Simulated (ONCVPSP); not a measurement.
**An all-electron radial function and its pseudo partner (Po)**

Columns: radius, all-electron u(r) and pseudo u(r) of the 5s shell (level -190.57 eV) of polonium in the configuration [Kr] 4d10 4f14 5s2 5p6 5d10 6s2 6p2; LDA (Perdew-Zunger), scalar-relativistic, ONCV scheme, ONCVPSP 4.0.1.

```tsv
r (bohr)	all-electron	pseudo
0.090	0.2802	0.1342
0.180	0.1060	0.2851
0.270	-0.7226	0.4594
0.360	-0.5527	0.6507
0.450	0.1314	0.8424
0.540	0.7770	1.0140
0.630	1.1797	1.1454
0.720	1.3380	1.2186
0.810	1.3206	1.2206
0.900	1.2016	1.1500
0.990	1.0368	1.0206
1.080	0.8623	0.8599
1.170	0.6984	0.6980
1.260	0.5546	0.5544
1.350	0.4338	0.4336
1.440	0.3354	0.3352
1.530	0.2569	0.2567
1.620	0.1953	0.1952
1.710	0.1474	0.1474
1.800	0.1108	0.1108
1.890	0.0829	0.0829
1.980	0.0618	0.0618
2.070	0.0459	0.0459
2.160	0.0340	0.0340
2.250	0.0252	0.0252
2.340	0.0186	0.0186
```

**Question.** How many radial nodes do the two functions have?

**Answer.** The all-electron 5s function has n − l − 1 = 4 (the table is too coarse to show those close to the nucleus); the pseudo-wave has 0, since the states of the same l below it are removed with the core.

**Question.** At about which radius was the pseudo-wave matched?

**Answer.** 1.20 bohr, where the columns begin to agree (steps of 0.09 bohr).

**Question.** Where does each function peak?

**Answer.** Outermost all-electron maximum near 0.72 bohr, pseudo maximum near 0.81 bohr (to the table’s step).

**Question.** Is the pseudo-wave norm-conserving?

**Answer.** Yes: the ONCV scheme keeps the norm inside the radius equal to the all-electron one, which fixes the energy derivative of the logarithmic derivative at the level.

Run time: the ONCVPSP run behind this took 5 s of wall time on one thread (processor not recorded).
